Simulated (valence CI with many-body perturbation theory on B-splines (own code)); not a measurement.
**Run record, Rg⁹⁰⁺**

Computed by relativistic CI+MBPT: three valence electrons over a frozen Dirac-Fock core [Ar], a basis of 6 s, 6 p, 5 d, 5 f, 1 g functions for each j, with the one-electron correlation potential Σ1 (screened to all orders), the two-electron term Σ2, the three-electron term Σ3, Breit, model QED; selected single and double excitations, second order for the rest, scaled by the run's own slope (own B-spline code, finite nucleus).

Command, and the settings that its task file holds:

```sh
python run_cv.py task.json out
```

```
atom Rg  Z=111  mass_number=282  rms_radius_fm=6.0522
core [Ar]
valence 3d3
avg = 1
basis = S
breit = 1
cap = 20000
capref = 1200
cscale = 1
de = 0.0
dress = 0
eps = 2e-08
extrap = 1
h = 0.27
hh = 1
l2 = 3
lcore = 6
maxit = 60
n2 = 5
natural = 1
nlev = 30
nno = [3, 3, 3, 3, 1]
nroot = 26
nsp = [3, 3, 2, 2, 0]
pt2 = 1
qed = 1
rpa = 1
s1 = 1
s2 = 1
s3 = 1
screen = 1
tol = 2e-05
whole = 1
```

It took 14 s on 1 thread of Arm Neoverse V1, with other jobs on the host.

Log. The first blocks belong to the next ion, which gives the ionisation energy. Fields: 2J, parity (1 odd), roots, reference size, generating configurations, candidates as configurations/state functions, variational space P, stored matrix elements, Davidson steps; e2 is the range of second-order energies in hartree. The first line gives the box (bohr), its intervals, the orbitals and the steps of their self-consistent field. Window is the range of levels sought, series limit the energy at which the first omitted orbital would enter, core excitation an estimate of the first excitation out of the core, left out the lowest levels not solved, and shifts from estimates the range by which levels moved from their first estimate, all in cm⁻¹.

```
rmax 1.3 intervals 53 orbitals 40 references ['3d3', '3d2 4s', '3d2 4p'] scf 2 t 0.7
2J=4 par=0 roots 2 ref 42 generators 2 cand 293/293 P 314/314 nnz 0 it 0
2J=4 par=0 roots 2 ref 42 generators 2 cand 21/21 P 330/330 nnz 0 it 0
   second order: generators 3 cand 5/5 e2 -0.00000 -0.00000
2J=0 par=0 roots 2 ref 17 generators 2 cand 108/108 P 122/122 nnz 0 it 0
2J=0 par=0 roots 2 ref 17 generators 2 cand 3/3 P 125/125 nnz 0 it 0
   second order: generators 2 cand 0/0 e2 -0.00000 -0.00000
reference levels 484, estimated 7, window 3260445 1/cm; series limit 74218339, core excitation 4075556
2J=3 par=0 roots 2 ref 40 generators 2 cand 348/848 P 610/1504 nnz 0 it 4
2J=3 par=0 roots 2 ref 40 generators 3 cand 201/445 P 680/1682 nnz 0 it 4
   second order: generators 3 cand 131/267 e2 -0.00000 -0.00000
left out: unestimated 7763394, estimated 3832293, shifts from estimates 0 to 7
operators 1.2
```

The Davidson iterations converged.

No measured spectrum was set against this ion. As an estimate, large intervals hold to a few tenths of a per cent, small ones and those within an open d or f shell to about a per cent. The list stops below the first excitations out of the core. Only levels of the ground parity were solved; by the run's estimate the other parity begins above the list, which can be wrong where configurations are misplaced. The start configuration was taken from a lighter ion of the sequence.

```
Valence energy                            : -1574.658 hartree
Ionisation energy                         : 14037 eV
Reference configurations for the orbitals : 3d3, 3d2 4s, 3d2 4p
Radial orbitals                           : 40
Box radius                                : 1.259 bohr
Largest variational space                 : 1682
Lowest levels                             : (3d3/2^3) J=3/2 0.0000 eV
```

Levels are named by their leading jj configuration (3d3/2^4 stands for four electrons in 3d with j = 3/2), which in mixed levels can hold well under half, so a name can repeat and another be missing.
